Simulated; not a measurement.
Lv, configuration [Rn] 5f14 6d10 7s2 7p4 (a chosen configuration; the ground configuration is not known).

Method: scalar-relativistic Kohn-Sham, r2SCAN, spin-polarised, spherical densities, finite nucleus; open shells are filled with parallel spins first (spin-orbit coupling, left out, can overturn this in heavy ions); meta-GGA in the generalised Kohn-Sham scheme; Fermi nuclear charge, rms radius 6.12 fm (estimated from 0.836 A^(1/3) + 0.57 fm); computed with a radial shooting solver on a logarithmic mesh with Libxc functionals.

Energy parts (eV):
| part | energy |
|---|---|
| total | -1405524.19 |
| kinetic | 1924769.38 |
| electron-nucleus | -3803174.91 |
| Hartree | 492740.38 |
| exchange-correlation | -19859.05 |

Orbitals (lengths in bohr, moments of r in powers of bohr; <r^-3> diverges for s and p1/2):
orbital,occ.,eigenvalue (eV),<r^2>,<r^4>,<r^-3>,<r>
1s up,1,-212204.4,0.0001233,4.918e-08,-,0.009131
1s down,1,-212204.3,0.0001233,4.918e-08,-,0.009131
2s up,1,-44056.07,0.001783,5.821e-06,-,0.03841
2s down,1,-44056.07,0.001783,5.821e-06,-,0.03841
2p up,3,-32177.41,0.001944,7.705e-06,138400,0.03966
2p down,3,-32177.40,0.001944,7.705e-06,138400,0.03966
3s up,1,-11942.05,0.01171,0.0002094,-,0.1008
3s down,1,-11942.04,0.01171,0.0002094,-,0.1008
3p up,3,-8784.122,0.01455,0.0003327,37080,0.1118
3p down,3,-8784.112,0.01455,0.0003327,37080,0.1118
3d up,5,-7007.530,0.01255,0.0002732,3061,0.1037
3d down,5,-7007.521,0.01255,0.0002732,3061,0.1037
4s up,1,-3492.339,0.05222,0.003884,-,0.2150
4s down,1,-3492.321,0.05222,0.003884,-,0.2150
4p up,3,-2471.064,0.06784,0.006641,10960,0.2444
4p down,3,-2471.048,0.06784,0.006641,10960,0.2444
4d up,5,-1793.692,0.07345,0.008135,858.1,0.2529
4d down,5,-1793.674,0.07345,0.008135,858.1,0.2529
4f up,7,-1185.043,0.06586,0.007241,200.8,0.2393
4f down,7,-1185.025,0.06586,0.007241,200.8,0.2393
5s up,1,-946.9731,0.2000,0.05525,-,0.4230
5s down,1,-946.9220,0.2000,0.05526,-,0.4230
5p up,3,-606.4059,0.2727,0.1040,3181,0.4932
5p down,3,-606.3683,0.2727,0.1040,3181,0.4932
5d up,5,-355.5225,0.3459,0.1736,224.5,0.5530
5d down,5,-355.4799,0.3458,0.1736,224.5,0.5530
5f up,7,-127.6730,0.4732,0.3612,40.60,0.6400
5f down,7,-127.6129,0.4731,0.3612,40.61,0.6399
6s up,1,-193.4145,0.7932,0.8745,-,0.8441
6s down,1,-193.2960,0.7937,0.8759,-,0.8443
6p up,3,-96.3949,1.238,2.191,701.4,1.053
6p down,3,-96.3553,1.238,2.185,700.3,1.053
6d up,5,-27.1958,2.275,8.311,33.24,1.412
6d down,5,-27.0076,2.226,7.807,33.69,1.399
7s up,1,-22.5687,4.423,29.37,-,1.984
7s down,1,-21.5159,4.230,26.63,-,1.941
7p up,3,-6.0245,10.19,167.3,67.55,2.990
7p down,1,-4.3445,11.09,211.2,65.52,3.097

The highest occupied level is 7p down at -4.344 eV. Summed over all electrons, <r^2> = 96.38 bohr^2, which gives a Langevin (diamagnetic) susceptibility term of -76.3 x 10^-6 cm^3/mol. Spin moment in Bohr magnetons: 2.

Run time: the run behind this took 4.7 s of wall time on one thread (processor not recorded).
